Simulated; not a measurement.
`N[Si@H](Cl)/C=C\[Si@@H](N)Cl` + HBr → `N[SiH](Cl)Br` + `C=C[SiH](N)Cl`  (ligand exchange at the Si–C bond)

Calculated with an electronic-structure code (gas phase, PBE0-D4/def2-TZVP geometries, no zero-point term in ΔE). CCSD(T)/CBS is the MP2 limit (def2-TZVPP, def2-QZVPP) plus CCSD(T) − MP2 in def2-TZVPP, frozen cores. Functionals use def2-TZVPP. For Br outer-core shells are correlated without core-valence functions, which leaves a few kJ/mol of doubt a bond. Scalar relativity is left out up to krypton. One conformer a species, not always the lowest.

`N[Si@H](Cl)/C=C\[Si@@H](N)Cl`:

```xyz
16

N    -1.564    1.302   -0.639
Si   -1.327   -0.255   -1.266
Cl   -2.288   -1.767   -0.195
C     0.454   -0.792   -1.389
C     1.498   -0.589   -0.578
Si    1.516    0.274    1.064
N    -0.025    0.162    1.794
Cl    3.038   -0.632    2.140
H    -2.374    1.831   -0.918
H    -1.288    1.479    0.316
H    -1.928   -0.287   -2.618
H     0.647   -1.368   -2.298
H     2.461   -1.001   -0.882
H     1.881    1.707    1.011
H    -0.197    0.665    2.652
H    -0.504   -0.728    1.803
```

HBr:

```xyz
2

Br   -0.494    0.507   -0.054
H     0.494   -0.507    0.054
```

`N[SiH](Cl)Br`:

Cartesian coordinates in Å:
```
N 0.373 0.877 0.604
Si -0.009 -0.407 -0.431
Cl 0.871 -2.088 0.322
Br -2.183 -0.840 -0.636
H 0.309 0.759 1.603
H 0.157 1.822 0.327
H 0.482 -0.122 -1.790
```

`C=C[SiH](N)Cl`:

```xyz
11

C     0.494    0.381   -1.938
C     0.358   -0.451   -0.910
Si   -0.696   -0.137    0.578
N     0.260   -0.311    1.977
Cl   -1.560    1.738    0.349
H    -0.026    1.334   -1.969
H     1.127    0.145   -2.788
H     0.901   -1.395   -0.931
H    -1.834   -1.074    0.712
H     1.152    0.154    2.039
H    -0.176   -0.385    2.882
```

CCSD(T)/CBS gives -95.5 kJ/mol.

(1) Another level gave -117.4 kJ/mol. Which?
A. CCSD(T)/def2-TZVPP
B. LC-ωPBE/def2-TZVPP
C. r2SCANh-D4/def2-TZVPP
D. HF/def2-TZVPP

Largest T1 diagnostic among the species: 0.011.

Answers

(1) D. HF/def2-TZVPP -117.4, r2SCANh-D4 -94.6, CCSD(T)/def2-TZVPP -88.0, LC-ωPBE -99.9 kJ/mol.

From r2SCAN to r2SCAN0 (25 % exact exchange), in def2-TZVPP and without D4, ΔE moves by −3.8 kJ/mol. The D4 term adds +16.6 kJ/mol with B3LYP and +10.3 kJ/mol with PBE0; it sums over pairs of atoms, weighted by their polarisabilities, and B3LYP, whose exchange is more repulsive, gets the larger term. Leaving LDA and LC-ωPBE aside and taking each functional with its dispersion term where it has one, the values, not all of them listed here, spread over 19.8 kJ/mol, from PBE-QIDH to BLYP-D4. LDA lies +15.0 kJ/mol from PBE without D4.

B3LYP here is the variant with VWN-RPA as its local correlation; programs differ in this.

CCSD(T)/CBS has its own doubt, a few kJ/mol and more with outer-core shells, so smaller differences from it don't rank the levels.

Wall times of runs on species here (2 to 16 atoms): BLYP-D4/def2-TZVPP single point (4 runs), 0.44 to 40 s each on 2 to 4 threads, plus one NVIDIA H100 GPU for one of the runs; r2SCANh-D4/def2-TZVPP single point (4 runs), 0.85 to 17 s each on 2 to 4 threads, plus one NVIDIA H100 GPU for one of the runs; CCSD(T)/def2-QZVPP single point, 6.5 s on 2 threads; MP2/def2-QZVPP single point (3 runs), 15 to 25 s each on 3 to 4 threads, plus one NVIDIA H100 GPU for one of the runs; PBE0-D4/def2-TZVP relaxation (4 runs), 2.5 s to 2.6 min each on 2 to 4 threads, plus one NVIDIA H100 GPU for one of the runs; PBE0-D4/def2-TZVP vibrational analysis (4 runs), 3.5 s to 3.2 min each on 2 to 4 threads, plus one NVIDIA H100 GPU for one of the runs. They ran on AMD EPYC 7R13 or Arm Neoverse V1 (where recorded). Some hosts and some GPUs were shared, and the program was a development build.
